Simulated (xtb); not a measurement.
xtb input:

```bash
xtb mol.xyz --gfn 2 --sp --chrg 1 --uhf 1
```
mol.xyz:
```
2

Cs    -0.00000000    -0.00000000    -0.69879313
Cl     0.00000000     0.00000000     2.26080130
```

Problem. What final total energy does it print?

Solution. -4.30747 Eh (GFN2-xTB).
